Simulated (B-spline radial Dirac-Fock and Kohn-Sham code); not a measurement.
Atomic SCF run for Pu⁷⁺

ΔSCF core binding energies without Breit or QED terms, calculated with a radial B-spline solver. Keys: rel is the Hamiltonian (dirac, or spin-free x2c and nr, where L3 and M5 stand for the whole 2p and 3d shells), method is hf or an exchange,correlation pair (spin-unpolarised, also for the hole states), nuc the nuclear model, radius_factor scales its radius, rmax is the box in bohr, h the logarithmic mesh step, order the B-spline order, points the quadrature points per cell, c_factor scales the speed of light, and damp, ndamp, maxit and tol steer the iteration. The run stops when the commutator error falls below 10·tol·max(1, Z/10), or the numerical noise floor, and the energy has settled to about 1e-8 Ha; the virial ratio is −V/T.

Input (task.json):

```json
{"items": [{"Z": 94, "q": 7, "cfg": [[1, 0, 2], [2, 0, 2], [2, 1, 6], [3, 0, 2], [3, 1, 6], [3, 2, 10], [4, 0, 2], [4, 1, 6], [4, 2, 10], [4, 3, 14], [5, 0, 2], [5, 1, 6], [5, 2, 10], [5, 3, 3], [6, 0, 2], [6, 1, 4]], "A": 244, "rrms": 5.8948, "do": "settings", "holes": ["K", "L3", "M5"],
  "settings": [{"rel": "dirac", "method": "hf", "nuc": "fermi", "radius_factor": 1.0, "rmax": 45.0, "h": 0.3, "order": 8, "points": 10, "c_factor": 1.0, "maxit": 100, "damp": 0.97, "ndamp": 100, "tol": 1e-08}]}]}
```

Command: `python xray2_run.py task.json out`

Ground-state iterations:

```
iter   energy (Ha)        error
   1   -29628.19908031  3.98e+00
   2   -29642.27934533  5.13e-01
   3   -29642.51544827  4.91e-01
   4   -29642.73261815  4.69e-01
   5   -29642.93234050  4.49e-01
   6   -29643.11598754  4.29e-01
   7   -29643.28482653  4.11e-01
   8   -29643.44002758  3.93e-01
   9   -29643.58267078  3.75e-01
  10   -29643.71375300  3.59e-01
  11   -29643.83419403  3.43e-01
  12   -29643.94484240  3.28e-01
  13   -29644.04648067  3.14e-01
  14   -29644.13983046  3.00e-01
  15   -29644.22555699  2.87e-01
  23   -29644.70126222  2.00e-01
  31   -29644.94032199  1.43e-01
  39   -29645.06006445  1.02e-01
  47   -29645.12002399  7.30e-02
  55   -29645.15012104  5.24e-02
  63   -29645.16530033  3.77e-02
  71   -29645.17300659  2.72e-02
  79   -29645.17695032  1.97e-02
  87   -29645.17898682  1.46e-02
  95   -29645.18004871  1.08e-02
 100   -29645.18043854  9.01e-03
```

The ground state had not converged after 100 iterations, with total energy -29645.18044 Ha, virial ratio 1.80875 and highest orbital energy -96.00 eV. ΔSCF binding energies: K (1s) 122679.1 eV, L3 (2p3/2) 18222.9 eV, M5 (3d5/2) 3889.9 eV (not all states converged, so these are not final).

Task: One setting is unsound. Which, and why?

Result: damp is so close to 1 that the orbitals hardly move in each step. With the default settings (Dirac Hartree-Fock): The ground state converged in 10 iterations, with total energy -29645.18126 Ha, virial ratio 1.80873 and highest orbital energy -96.30 eV. ΔSCF binding energies: K (1s) 122679.1 eV, L3 (2p3/2) 18222.9 eV, M5 (3d5/2) 3889.9 eV.
